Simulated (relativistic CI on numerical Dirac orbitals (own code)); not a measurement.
## What each ingredient does to the levels of Bh³³⁺

Base calculation: Dirac-Coulomb-Breit CI, KLI orbitals optimised for each configuration, model QED (radiative potential, 1s self-energy scaled to tabulated hydrogen-like ionisation energies), unscaled Slater integrals.

Configurations in the expansion (outside the closed core [Kr] 4d10 4f14): 5s²5p⁶5d⁶, 5s²5p⁶5d⁵5f, 5s²5p⁵5d⁷, 5s²5p⁶5d⁵6s, 5s²5p⁶5d⁵5g, 5s²5p⁵5d⁶5f, 5s5p⁶5d⁷, 5s²5p⁶5d⁴5f6s, 5s²5p⁶5d⁵6p, 5s²5p⁵5d⁶5g, 5s5p⁶5d⁶5f, 5s²5p⁶5d⁴6s6p, 5s²5p⁶5d⁵7s, 5s5p⁶5d⁶6s, 5p⁶5d⁷6p, 5s²5p⁶5d⁴6s², 5s²5p⁶5d³5f6s², 5s²5p⁶5d³5g6s², 5s²5p⁵5d⁴5f6s², 5p⁶5d⁸, 5p⁵5d⁹, 5p⁵5d⁸5f. Double excitations out of closed p, d and f shells are left out; levels of such configurations are missing from the list, as are those of other unlisted configurations, and high levels can miss mixing partners. These lack a partner that the ground configuration has and come out too high: 5s²5p⁵5d⁶5g.

Variants: (1) valence Slater integrals scaled by 0.9; (2) Breit term removed; (3) only the first configuration. Shifts of the energy above 5s²5p⁶5d⁶ ³F4, in cm⁻¹, for the lowest level and the first level of each name with at least 55 % of one term (blank where a level changes its place among those of its configuration and J or its character, or is not in the variant):

```
         Level     Base    Δ(1)   Δ(2)   Δ(3)
 5s²5p⁶5d⁶ ³F4        0       0      0      0
 5s²5p⁶5d⁶ ³P0    72398   -6822   -362  -5575
 5s²5p⁶5d⁶ ⁵D3   211171   +2156  +3471   -182
 5s²5p⁶5d⁶ ³G5   234788    -385  +3837  +2442
 5s²5p⁶5d⁶ ³H6   235855    -445  +4080  +3199
 5s²5p⁶5d⁶ ³P1   291405   -5740  +3220   +166
 5s²5p⁶5d⁶ ³F3   297152   -6635  +3399   +472
 5s²5p⁶5d⁶ ⁵D2   439685   +2141  +6867  -1947
 5s²5p⁶5d⁶ ⁵D0   448043    +971  +6711  -3723
 5s²5p⁶5d⁶ ³H5   466424    -389  +7421  +1114
 5s²5p⁶5d⁶ ¹I6   476055   -1353  +7696  +2165
 5s²5p⁶5d⁶ ¹D2   581570  -12242  +6753    -76
 5s²5p⁶5d⁶ ¹S0   629340  -16866  +6547  -2819
5s²5p⁵5d⁷ ⁵G°6  1422598   +7394  +6296
```

At this charge energies of transitions that change n are usually good to better than 1 %, and those within a shell (Δn = 0) to a few per cent. Terms inside the open d or f shell come out 10 to 20 % too wide with unscaled integrals.

Ionisation energy from the two ground configurations alone: base 1087.71 eV; Breit term removed 1088.24 eV. The NIST ASD value (theoretical) is 1088 eV.

LS names give the leading component of a level, which can be under half, so a name can repeat, a term be missing and a line seem to break the LS rules.

Timing: 4 timed runs behind this took 0.11 to 19 s of wall time each, on one thread of Arm Neoverse V1. The hosts were shared, so the times are rough.
